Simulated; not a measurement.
Reactions of C6H12, SMILES `CC/C=C\CC`.

Program: an electronic-structure code. Geometries: PBE0-D4/def2-TZVP. ΔE: electronic, gas phase. CBS: MP2 limit from def2 TZ/QZ plus the TZ coupled-cluster correction, frozen cores. This one scheme is used for every species, atoms too. Double bonds are as drawn, so ΔE can hold a change between cis and trans. DFT in def2-TZVPP. No spin–orbit coupling; open shells (•) take unrestricted orbitals. Spin–orbit coupling would lower the free atoms: a little for C. Elements past krypton have def2 core potentials. Bonds to In are less sure, by a few kJ/mol each and by 10 to 20 or more in all where they break to atoms, as the def2 sets lack core-valence functions. Each species was taken in one conformer, which may not be the lowest.

```csv
reaction,CCSD(T)/CBS(def2) (kcal/mol)
`CC/C=C\CC` + `NC(N)O` → `COC(N)N` + `C/C=C\CC`,9.7
`CC/C=C\CC` → 6 C• + 12 H•,1743.5
`CC/C=C\CC` + H₂ → `C/C=C\CC` + CH₄,-16.2
`CC/C=C\CC` → `C=CC(C)CC`,?
`CC/C=C\CC` → `C/C=C\CC` + `[CH2]` (triplet),?
`CC/C=C\CC` → `C/C=C\CCC`,-0.5
`CC/C=C\CC` → `C=CCCCC`,1.0
`CC/C=C\CC` → `CCC=C(C)C`,?
`CC/C=C\CC` + `C[NH][InH2]` → `C[N](C)[InH2]` + `C/C=C\CC`,5.9
`CC/C=C\CC` → `C=C(CC)CC`,-1.7
```

**Question.** Fill in the missing values. (Best estimate.)

**Answer.** Computed: `CC/C=C\CC` → `C=CC(C)CC`: -0.7 kcal/mol; `CC/C=C\CC` → `C/C=C\CC` + `[CH2]` (triplet): +104.0 kcal/mol; `CC/C=C\CC` → `CCC=C(C)C`: -3.1 kcal/mol.

Largest T1 diagnostic: 0.017, for `C[N](C)[InH2]`.

Wall times of runs on species here (2 to 18 atoms): PBE0-D4/def2-TZVPP single point (14 runs), 0.05 to 11 s each on 2 to 4 threads, plus one NVIDIA H100 GPU for 6 of the runs; PBE0-D4/def2-TZVP vibrational analysis (7 runs), 0.15 s to 4.2 min each on 2 to 4 threads. They ran on various AMD EPYC and Intel Xeon processors (where recorded). Some hosts and some GPUs were shared with other jobs. The program was a development build.
